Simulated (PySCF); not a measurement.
A GIAO shielding run with PySCF 2.14 (density fitting, non-relativistic, gas phase) on `C#CC#C[Si@@H](OCC)[SiH2]N`, C6H11NOSi2:

```
$ OMP_NUM_THREADS=1 python probes_run.py task.json out

{"job": {"kind": "nmr", "xc": "PBE0", "basis": "pcSseg-1"}, "charge": 0, "multiplicity": 1}
C      5.279179     0.642437     1.270347
C      4.110556     0.357226     1.191036
C      2.793015     0.041416     1.090432
C      1.613488    -0.237752     1.011061
Si    -0.165115    -0.711269     0.759028
O     -0.952508     0.435810    -0.088244
C     -1.119540     1.791407     0.209732
C     -2.121861     2.408999    -0.753201
Si    -0.340748    -2.559229    -0.579789
N     -1.939735    -2.610489    -1.222017
H      6.296451     0.885753     1.341353
H     -0.678754    -0.737068     2.143436
H     -1.470037     1.901418     1.243313
H     -0.149381     2.297655     0.129128
H     -1.770979     2.298867    -1.776431
H     -2.247302     3.465311    -0.531393
H     -3.083356     1.909548    -0.659351
H      0.719426    -2.631194    -1.606226
H     -0.222217    -3.793707     0.204173
H     -2.339880    -1.754752    -1.572279
H     -2.219623    -3.383446    -1.804579
```

Hardware: 1 thread of an Arm Neoverse N1, shared host. The job also computes population analyses, field gradients.

Question: How large is the calculation?

Answer: 90 electrons, 239 basis functions and 1279 auxiliary functions.

Question: How long does it take, and how much memory does it need?

Answer: 2.1 min of wall time, with 15 SCF cycles and 5 response iterations; peak memory 1.1 GiB. Times on a shared host scatter by some tens of per cent.
